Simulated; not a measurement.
Compare A (`CC[O][AlH2]`) with its isomer B (`[CH3][Al]([CH3])[OH]`).

Calculated with an electronic-structure code (gas phase, PBE0-D4/def2-TZVP geometries, no zero-point term in ΔE). CCSD(T)/CBS adds triple-zeta CCSD(T) − MP2 to the extrapolated MP2 energy (def2 sets, frozen cores). Functionals use def2-TZVPP. One conformer a species, not always the lowest.

Task: Which isomer does CCSD(T)/CBS put lower? Give the gap. (An estimate is asked.)

Result: The calculation gave: B, by 139.0 kJ/mol.

Task: Give E(B) − E(A) in kJ/mol with MP2/def2-TZVPP, CCSD(T)/def2-TZVPP, BLYP-D4, CCSD/def2-TZVPP, PBE-D4, B2PLYP, PBE0-D4. (Best estimate.)

Result: the program gave: MP2/def2-TZVPP -142.6, CCSD(T)/def2-TZVPP -133.6, BLYP-D4 -129.0, CCSD/def2-TZVPP -131.6, PBE-D4 -136.4, B2PLYP -134.3, PBE0-D4 -135.8. None reverses the order clearly.

Task: Does the order hold for the free energy at 298.15 K (harmonic terms from PBE0-D4)? (Estimate.)

Result: Computed: Yes: G(B) − G(A) = -144.4 kJ/mol, for one conformer each. Modes under 60 cm⁻¹, often nearly free rotors, make the harmonic entropy too high.

Largest T1 diagnostic: 0.012.

Leaving LDA and LC-ωPBE aside and taking each functional with its dispersion term where it has one, the values, not all of them listed here, spread over 21.7 kJ/mol, from r2SCAN-D4 to B97M-V. LDA lies +6.1 kJ/mol from PBE without D4. From BLYP to BHLYP (50 % exact exchange), in def2-TZVPP and without D4, E(B) − E(A) moves by +5.4 kJ/mol.

Wall times of runs on species here (11 atoms): BLYP-D4/def2-TZVPP single point (2 runs), 3.1 to 4.6 s each; PBE0-D4/def2-TZVPP single point (2 runs), 3.9 to 6.5 s each; PBE0-D4/def2-TZVP relaxation (2 runs), 45 s to 1.9 min each; PBE0-D4/def2-TZVP vibrational analysis (2 runs), 3.3 to 4.7 min each. They ran on 2 threads (processor not recorded). The program was a development build.
